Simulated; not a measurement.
# Nudged elastic band run: CH$_{5}$BBrN

The input (input.yaml):

```yaml
crystal:
  periodic: [false, false, false]
  atoms:
    - { symbol: "N", position_ang: [-0.969443, 0.949974, 0.151573] }
    - { symbol: C, position_ang: [0.106923, 0.066222, 0.535038] }
    - { symbol: B, position_ang: [0.513182, -1.105529, -0.40484] }
    - { symbol: Br, position_ang: [-0.051915, -1.15054, -2.24185] }
    - { symbol: H, position_ang: [-0.934255, 1.150495, -0.85546] }
    - { symbol: H, position_ang: [-0.919373, 1.847468, 0.644927] }
    - { symbol: H, position_ang: [1.134085, 0.543145, 0.650878] }
    - { symbol: H, position_ang: [-0.063997, -0.365696, 1.550964] }
    - { symbol: H, position_ang: [1.273392, -1.981838, -0.048331] }
magnetization:
  spin_polarized: true
basis:
  gaussian: { orbitals: def2-SVP }
hamiltonian:
  xc: pbe
  dispersion: d4
neb:
  order_check: false
  images: 5
  f_tol: 0.05
  max_iterations: 60
  final_atoms:
    - { symbol: "N", position_ang: [-0.45547034, 1.29068727, -0.03663905] }
    - { symbol: C, position_ang: [0.17457524, 0.11108915, 0.51033019] }
    - { symbol: B, position_ang: [0.6093741, -1.04157554, -0.44054625] }
    - { symbol: Br, position_ang: [-0.05585029, -1.15569459, -2.24079765] }
    - { symbol: H, position_ang: [-0.99514238, 1.79737646, 0.67291728] }
    - { symbol: H, position_ang: [-1.10415559, 1.03873713, -0.79249338] }
    - { symbol: H, position_ang: [-0.45174742, -0.50528932, 1.23384431] }
    - { symbol: H, position_ang: [1.05953287, 0.37703007, 1.13797705] }
    - { symbol: H, position_ang: [1.3074828, -1.95865964, -0.06169348] }
  initial_path:
    images:
      - { positions_ang: [[-0.969443, 0.949974, 0.151573], [0.106923, 0.066222, 0.535038], [0.513182, -1.105529, -0.40484], [-0.051915, -1.15054, -2.24185], [-0.934255, 1.150495, -0.85546], [-0.919373, 1.847468, 0.644927], [1.134085, 0.543145, 0.650878], [-0.063997, -0.365696, 1.550964], [1.273392, -1.981838, -0.048331]] }
      - { positions_ang: [[-0.87536624, 0.98036671, 0.11517726], [0.11977444, 0.08327721, 0.58152506], [0.52575772, -1.07107161, -0.39514825], [-0.2736243, -1.49213189, -1.90115365], [-0.67987095, 1.31993781, -0.78427811], [-0.97706775, 1.81413006, 0.68684058], [1.11626963, 0.57485847, 0.78971456], [-0.29484444, -0.55531552, 1.11649139], [1.42757088, -1.70035025, -0.22626985]] }
      - { positions_ang: [[-0.78128949, 1.01075941, 0.07878153], [0.13262589, 0.10033243, 0.62801213], [0.53833345, -1.03661423, -0.38545649], [-0.49533359, -1.83372378, -1.56045729], [-0.42548691, 1.48938062, -0.71309622], [-1.0347625, 1.78079213, 0.72875417], [1.09845426, 0.60657195, 0.92855111], [-0.52569187, -0.74493503, 0.68201878], [1.58174976, -1.4188625, -0.40420871]] }
      - { positions_ang: [[-0.68721273, 1.04115212, 0.04238579], [0.14547733, 0.11738764, 0.67449919], [0.55090917, -1.00215684, -0.37576474], [-0.71704289, -2.17531567, -1.21976094], [-0.17110286, 1.65882343, -0.64191432], [-1.09245725, 1.74745419, 0.77066775], [1.08063888, 0.63828542, 1.06738767], [-0.75653931, -0.93455455, 0.24754616], [1.73592865, -1.13737474, -0.58214756]] }
      - { positions_ang: [[-0.60996527, 1.1243305, 0.01604417], [0.15517664, 0.11528814, 0.61977619], [0.57039748, -1.01529641, -0.39735858], [-0.49664536, -1.83544198, -1.56010651], [-0.4457827, 1.70500778, -0.20363712], [-1.0963567, 1.51121517, 0.24961404], [0.56984345, 0.25709384, 1.12287322], [-0.15118192, -0.49735968, 0.54435646], [1.59311337, -1.41113637, -0.40866287]] }
      - { positions_ang: [[-0.5327178, 1.20750888, -0.01029744], [0.16487594, 0.11318865, 0.56505319], [0.58988579, -1.02843597, -0.41895242], [-0.27624782, -1.49556829, -1.90045208], [-0.72046254, 1.75119212, 0.23464008], [-1.10025614, 1.27497615, -0.27143967], [0.05904802, -0.12409774, 1.17835876], [0.45417548, -0.0601648, 0.84116676], [1.45029808, -1.68489801, -0.23517818]] }
      - { positions_ang: [[-0.45547034, 1.29068727, -0.03663905], [0.17457524, 0.11108915, 0.51033019], [0.6093741, -1.04157554, -0.44054625], [-0.05585029, -1.15569459, -2.24079765], [-0.99514238, 1.79737646, 0.67291728], [-1.10415559, 1.03873713, -0.79249338], [-0.45174742, -0.50528932, 1.23384431], [1.05953287, 0.37703007, 1.13797705], [1.3074828, -1.95865964, -0.06169348]] }
```

Launched with:

```bash
$ dft run input.yaml --threads 2 --pin off --max-ram 3072MiB --backend cpu --events-out ev --progress --plain --runs-dir out
```

Output, in part (warnings, iteration lines):

```
NEB end point (image 0): max|allowed force component| = 7.024e-3 eV/Å (the criterion of neb.relax_end_points is 1.000e-2)
NEB end point (image 6): max|allowed force component| = 8.462e-3 eV/Å (the criterion of neb.relax_end_points is 1.000e-2)
NEB iter   1: max|band force component| = 1.968e2 eV/Å  barrier→ = 72.9333 eV  barrier← = 72.9333 eV  Δτ_max = 0.2000 Å  (218 SCF iters)
NEB iter   2: max|band force component| = 5.583e1 eV/Å  barrier→ = 30.4626 eV  barrier← = 30.4626 eV  Δτ_max = 0.2000 Å  (169 SCF iters)
NEB iter   3: max|band force component| = 3.520e1 eV/Å  barrier→ = 16.2274 eV  barrier← = 16.2274 eV  Δτ_max = 0.2000 Å  (164 SCF iters)
NEB iter   4: max|band force component| = 1.685e1 eV/Å  barrier→ = 7.9355 eV  barrier← = 7.9355 eV  Δτ_max = 0.2000 Å  (164 SCF iters)
NEB iter   5: max|band force component| = 8.924e0 eV/Å  barrier→ = 3.6687 eV  barrier← = 3.6687 eV  Δτ_max = 0.1990 Å  (167 SCF iters)
NEB iter   6: max|band force component| = 4.168e0 eV/Å  barrier→ = 2.7549 eV  barrier← = 2.7549 eV  Δτ_max = 0.2000 Å  (166 SCF iters)
NEB iter   7: max|band force component| = 2.470e0 eV/Å  barrier→ = 3.4257 eV  barrier← = 3.4257 eV  Δτ_max = 0.2000 Å  (155 SCF iters)
NEB iter   8: max|band force component| = 4.572e0 eV/Å  barrier→ = 3.8813 eV  barrier← = 3.8813 eV  Δτ_max = 0.0948 Å  (163 SCF iters)
NEB iter   9: max|band force component| = 9.428e-1 eV/Å  barrier→ = 3.8672 eV  barrier← = 3.8672 eV  Δτ_max = 0.2000 Å  (153 SCF iters)
NEB iter  10: max|band force component| = 9.909e-1 eV/Å  barrier→ = 3.8366 eV  barrier← = 3.8366 eV  Δτ_max = 0.0995 Å  (161 SCF iters)
NEB iter  11: max|band force component| = 1.562e0 eV/Å  barrier→ = 3.6078 eV  barrier← = 3.6078 eV  Δτ_max = 0.0502 Å  (154 SCF iters)
NEB iter  12: max|band force component| = 1.735e0 eV/Å  barrier→ = 3.4137 eV  barrier← = 3.4137 eV  Δτ_max = 0.0509 Å  (154 SCF iters)
NEB iter  13: max|band force component| = 1.443e0 eV/Å  barrier→ = 3.1981 eV  barrier← = 3.1981 eV  Δτ_max = 0.1004 Å  (153 SCF iters)
NEB iter  14: max|band force component| = 9.527e-1 eV/Å  barrier→ = 2.9921 eV  barrier← = 2.9921 eV  Δτ_max = 0.1907 Å  (149 SCF iters)
NEB iter  15: max|band force component| = 1.116e0 eV/Å  barrier→ = 3.0429 eV  barrier← = 3.0429 eV  Δτ_max = 0.2000 Å  (158 SCF iters)
NEB iter  16: max|band force component| = 8.398e-1 eV/Å  barrier→ = 3.6179 eV  barrier← = 3.6179 eV  Δτ_max = 0.1963 Å  (153 SCF iters)
NEB iter  17: max|band force component| = 7.416e-1 eV/Å  barrier→ = 3.6806 eV  barrier← = 3.6806 eV  Δτ_max = 0.2000 Å  (158 SCF iters)
NEB iter  18: max|band force component| = 7.192e-1 eV/Å  barrier→ = 3.4554 eV  barrier← = 3.4554 eV  Δτ_max = 0.1862 Å  (156 SCF iters)
NEB iter  19: max|band force component| = 1.144e0 eV/Å  barrier→ = 3.3822 eV  barrier← = 3.3822 eV  Δτ_max = 0.0941 Å  (160 SCF iters)
NEB iter  20: max|band force component| = 1.607e0 eV/Å  barrier→ = 3.1777 eV  barrier← = 3.1777 eV  Δτ_max = 0.0476 Å  (153 SCF iters)
NEB iter  21: max|band force component| = 1.045e0 eV/Å  barrier→ = 3.0409 eV  barrier← = 3.0409 eV  Δτ_max = 0.0472 Å  (155 SCF iters)
NEB iter  22: max|band force component| = 1.108e0 eV/Å  barrier→ = 2.9656 eV  barrier← = 2.9656 eV  Δτ_max = 0.0959 Å  (158 SCF iters)
NEB iter  23: max|band force component| = 9.349e-1 eV/Å  barrier→ = 2.7284 eV  barrier← = 2.7284 eV  Δτ_max = 0.0944 Å  (156 SCF iters)
NEB iter  24: max|band force component| = 5.745e-1 eV/Å  barrier→ = 2.5053 eV  barrier← = 2.5053 eV  Δτ_max = 0.0909 Å  (154 SCF iters)
NEB iter  25: max|band force component| = 8.470e-1 eV/Å  barrier→ = 2.3165 eV  barrier← = 2.3165 eV  Δτ_max = 0.0471 Å  (154 SCF iters)
NEB iter  26: max|band force component| = 9.240e-1 eV/Å  barrier→ = 2.2382 eV  barrier← = 2.2382 eV  Δτ_max = 0.0956 Å  (158 SCF iters)
NEB iter  27: max|band force component| = 8.172e-1 eV/Å  barrier→ = 2.1877 eV  barrier← = 2.1877 eV  Δτ_max = 0.1882 Å  (152 SCF iters)
NEB iter  28: max|band force component| = 2.823e0 eV/Å  barrier→ = 2.1111 eV  barrier← = 2.1110 eV  Δτ_max = 0.0941 Å  (174 SCF iters)
NEB iter  29: max|band force component| = 6.613e-1 eV/Å  barrier→ = 2.1767 eV  barrier← = 2.1767 eV  Δτ_max = 0.1868 Å  (158 SCF iters)
NEB iter  30: max|band force component| = 1.182e0 eV/Å  barrier→ = 2.6451 eV  barrier← = 2.6451 eV  Δτ_max = 0.0951 Å  (164 SCF iters)
NEB iter  31: max|band force component| = 1.256e0 eV/Å  barrier→ = 2.7288 eV  barrier← = 2.7288 eV  Δτ_max = 0.0945 Å  (154 SCF iters)
NEB iter  32: max|band force component| = 1.194e0 eV/Å  barrier→ = 2.6825 eV  barrier← = 2.6824 eV  Δτ_max = 0.0939 Å  (161 SCF iters)
NEB iter  33: max|band force component| = 1.315e0 eV/Å  barrier→ = 2.6724 eV  barrier← = 2.6724 eV  Δτ_max = 0.0939 Å  (155 SCF iters)
NEB iter  34: max|band force component| = 1.303e0 eV/Å  barrier→ = 2.6225 eV  barrier← = 2.6225 eV  Δτ_max = 0.1855 Å  (155 SCF iters)
NEB iter  35: max|band force component| = 1.435e0 eV/Å  barrier→ = 2.4559 eV  barrier← = 2.4559 eV  Δτ_max = 0.1910 Å  (157 SCF iters)
NEB iter  36: max|band force component| = 3.626e0 eV/Å  barrier→ = 2.4223 eV  barrier← = 2.4223 eV  Δτ_max = 0.0942 Å  (171 SCF iters)
NEB iter  37: max|band force component| = 2.071e0 eV/Å  barrier→ = 2.1333 eV  barrier← = 2.1333 eV  Δτ_max = 0.0943 Å  (155 SCF iters)
NEB iter  38: max|band force component| = 1.815e0 eV/Å  barrier→ = 1.8465 eV  barrier← = 1.8465 eV  Δτ_max = 0.0945 Å  (153 SCF iters)
NEB iter  39: max|band force component| = 1.261e0 eV/Å  barrier→ = 1.7757 eV  barrier← = 1.7756 eV  Δτ_max = 0.0941 Å  (165 SCF iters)
NEB iter  40: max|band force component| = 1.202e0 eV/Å  barrier→ = 1.8497 eV  barrier← = 1.8497 eV  Δτ_max = 0.1890 Å  (156 SCF iters)
NEB iter  41: max|band force component| = 1.446e0 eV/Å  barrier→ = 1.7143 eV  barrier← = 1.7143 eV  Δτ_max = 0.0948 Å  (160 SCF iters)
NEB iter  42: max|band force component| = 1.182e0 eV/Å  barrier→ = 1.4680 eV  barrier← = 1.4680 eV  Δτ_max = 0.1909 Å  (158 SCF iters)
NEB iter  43: max|band force component| = 1.175e0 eV/Å  barrier→ = 1.0557 eV  barrier← = 1.0557 eV  Δτ_max = 0.1876 Å  (155 SCF iters)
NEB iter  44: max|band force component| = 1.066e0 eV/Å  barrier→ = 0.6475 eV  barrier← = 0.6475 eV  Δτ_max = 0.1900 Å  (169 SCF iters)
NEB iter  45: max|band force component| = 8.984e-1 eV/Å  barrier→ = 0.5856 eV  barrier← = 0.5856 eV  Δτ_max = 0.1857 Å  (160 SCF iters)
NEB iter  46: max|band force component| = 1.036e0 eV/Å  barrier→ = 0.7123 eV  barrier← = 0.7123 eV  Δτ_max = 0.1902 Å  (166 SCF iters)
NEB iter  47: max|band force component| = 1.223e0 eV/Å  barrier→ = 0.9926 eV  barrier← = 0.9926 eV  Δτ_max = 0.0942 Å  (162 SCF iters)
NEB iter  48: max|band force component| = 1.318e0 eV/Å  barrier→ = 1.1124 eV  barrier← = 1.1124 eV  Δτ_max = 0.0472 Å  (151 SCF iters)
NEB iter  49: max|band force component| = 1.085e0 eV/Å  barrier→ = 1.1972 eV  barrier← = 1.1972 eV  Δτ_max = 0.0944 Å  (155 SCF iters)
NEB iter  50: max|band force component| = 9.912e-1 eV/Å  barrier→ = 1.2480 eV  barrier← = 1.2480 eV  Δτ_max = 0.1969 Å  (155 SCF iters)
NEB iter  51: max|band force component| = 1.959e0 eV/Å  barrier→ = 1.5807 eV  barrier← = 1.5807 eV  Δτ_max = 0.0945 Å  (158 SCF iters)
NEB iter  52: max|band force component| = 1.786e0 eV/Å  barrier→ = 1.5472 eV  barrier← = 1.5472 eV  Δτ_max = 0.1888 Å  (156 SCF iters)
NEB iter  53: max|band force component| = 2.336e0 eV/Å  barrier→ = 1.8590 eV  barrier← = 1.8590 eV  Δτ_max = 0.1931 Å  (154 SCF iters)
NEB iter  54: max|band force component| = 2.345e0 eV/Å  barrier→ = 2.5244 eV  barrier← = 2.5244 eV  Δτ_max = 0.2000 Å  (172 SCF iters)
NEB iter  55: max|band force component| = 3.107e0 eV/Å  barrier→ = 3.7445 eV  barrier← = 3.7445 eV  Δτ_max = 0.2000 Å  (178 SCF iters)
NEB iter  56: max|band force component| = 3.226e0 eV/Å  barrier→ = 4.4703 eV  barrier← = 4.4703 eV  Δτ_max = 0.2000 Å  (206 SCF iters)
NEB iter  57: max|band force component| = 3.046e0 eV/Å  barrier→ = 4.7017 eV  barrier← = 4.7017 eV  Δτ_max = 0.1973 Å  (198 SCF iters)
NEB iter  58: max|band force component| = 2.775e0 eV/Å  barrier→ = 4.6303 eV  barrier← = 4.6303 eV  Δτ_max = 0.1967 Å  (253 SCF iters)
NEB iter  59: max|band force component| = 1.904e0 eV/Å  barrier→ = 4.2178 eV  barrier← = 4.2178 eV  Δτ_max = 0.2000 Å  (202 SCF iters)
NEB iter  60: max|band force component| = 2.396e0 eV/Å  barrier→ = 3.6905 eV  barrier← = 3.6905 eV  Δτ_max = 0.1002 Å  (203 SCF iters)
Error: NEB band did not converge after 60 iterations: max|band force component| = 2.40e0 eV/Å (threshold 5.0e-2); raise `neb.max_iterations` in a new run, which can start from the last band evaluated (`neb.initial_path`, with `crystal.atoms` and `neb.final_atoms` set to its first and last images), …
```

The run ended unconverged. The band didn't meet its force threshold, so its energies are provisional: the largest band force was still 2.40 eV/Å, and over the last iterations the top moved between 3.69 and 4.63 eV. Neighbouring images lie up to 3.3 Å apart, so the band is torn or far too coarse.

Final band:

| image | path coordinate (Å) | energy (kJ/mol) |
| --- | --- | --- |
| 0 | 0.00 | 0.0 |
| 1 | 2.63 | 2.8 |
| 2 | 5.25 | 9.8 |
| 3 | 7.88 | 210.6 |
| 4 | 10.30 | 356.1 |
| 5 | 12.99 | 135.1 |
| 6 | 16.30 | 0.0 |

The run took 8.2 min on 2 threads of Intel(R) Xeon(R) Platinum 8488C (Sapphire Rapids), with other jobs on the host, peak memory 0.23 GiB.
